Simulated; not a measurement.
Geometry optimisation, RKS PBE0/6-31G.

input.yaml

```yaml
crystal:
  periodic: [false, false, false]
  atoms:
    - { symbol: B, position_ang: [-0.7495, 0.3287, 1.44] }
    - { symbol: B, position_ang: [0.1588, 0.3612, 0.0792] }
    - { symbol: O, position_ang: [0.5231, 0.8845, -1.2837] }
    - { symbol: C, position_ang: [0.6653, -0.4719, -1.1704] }
    - { symbol: F, position_ang: [1.8911, -0.9611, -1.1399] }
    - { symbol: H, position_ang: [-1.265, 1.4037, 1.8117] }
    - { symbol: H, position_ang: [-0.9946, -0.633, 2.0042] }
    - { symbol: H, position_ang: [-0.1371, -0.9692, -1.797] }
basis:
  gaussian: { orbitals: "6-31G" }
hamiltonian:
  xc: pbe0
relax:
  f_tol: 0.02
  max_steps: 40
scf:
  lower_state_search: "off"
```

Command:

```bash
$ dft run input.yaml --threads 1 --pin off --max-ram 2048MiB --backend cpu --events-out ev --progress --plain --runs-dir out
```

Task: Where does it end, and by what steps?

Result: It converged. Limits of this set-up: no polarisation functions. After 11 steps the energy has fallen by 1.485 eV; H7 moved furthest, 1.00 Å.

```csv
step,energy less start (eV),largest force component (eV/Å),accepted
0,0.0000,5.290,yes
1,-0.8918,2.336,yes
2,-1.1886,0.609,yes
3,-1.2552,0.666,yes
4,-1.3184,0.683,yes
5,-1.4166,0.415,yes
6,-1.4692,0.212,yes
7,-1.4804,0.102,yes
8,-1.4837,0.063,yes
9,-1.4847,0.050,yes
10,-1.4852,0.034,yes
11,-1.4852,0.010,yes
```

```xyz
8
Properties=species:S:1:pos:R:3
B -0.781 0.389 1.439
B 0.042 0.240 0.029
O 0.946 0.882 -0.823
C 0.520 -0.474 -1.251
F 1.535 -1.427 -1.167
H -1.876 0.872 1.472
H -0.337 -0.034 2.467
H 0.044 -0.503 -2.223
```

The run took 25 s on 1 thread of Arm Neoverse V1, with other jobs on the host, peak memory 0.14 GiB.
